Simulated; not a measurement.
`CCCF` + `C[Si](O)(F)Cl` → `CCO[Si](C)(F)Cl` + fluoromethane  (substitution at a C–C bond)

Program: an electronic-structure code. Geometries: PBE0-D4/def2-TZVP. ΔE: electronic, gas phase. CCSD(T)/CBS is the MP2 limit (def2-TZVPP, def2-QZVPP) plus CCSD(T) − MP2 in def2-TZVPP, frozen cores. This one scheme is used for every species. DFT in def2-TZVPP. B3LYP here is the variant with VWN-RPA as its local correlation; programs differ in this. One conformer a species, not always the lowest.

```
             level  ΔE (kJ/mol)
          B3LYP-D4         47.6
               PBE         58.0
            r2SCAN         57.7
              PBE0         59.5
             B3LYP         53.4
SCS-MP2/def2-TZVPP         54.5
      HF/CBS(def2)         48.6
    CCSD/CBS(def2)         57.0
```

Q: What does CCSD(T)/CBS give? (Best estimate.)

A: the program gave: +56.7 kJ/mol. The listed levels differ from it by -9.1, 1.3, 1.0, 2.8, -3.3, -2.2, -8.1, 0.3 kJ/mol.

Largest T1 diagnostic among the species: 0.010.

The D4 term adds −5.8 kJ/mol with B3LYP and −3.8 kJ/mol with PBE0; it sums over pairs of atoms, weighted by their polarisabilities, and B3LYP, whose exchange is more repulsive, gets the larger term. In def2-TZVPP, CCSD(T) changes the Hartree–Fock value by +5.6 kJ/mol (the triples alone add −0.3 kJ/mol) and MP2 changes it by +9.5 kJ/mol.

CCSD(T)/CBS has its own doubt, a few kJ/mol and more with outer-core shells, so smaller differences from it don't rank the levels.

Wall times of runs on species here (5 to 15 atoms): PBE0-D4/def2-TZVPP single point (4 runs), 0.55 to 3.6 s each on 2 to 4 threads, plus one NVIDIA H100 GPU for one of the runs; PBE0-D4/def2-TZVP vibrational analysis (3 runs), 7.5 s to 1.8 min each on 2 to 4 threads. They ran on AMD EPYC 7R13 or Intel Xeon Platinum 8175M (where recorded). Some hosts and some GPUs were shared with other jobs. The program was a development build.
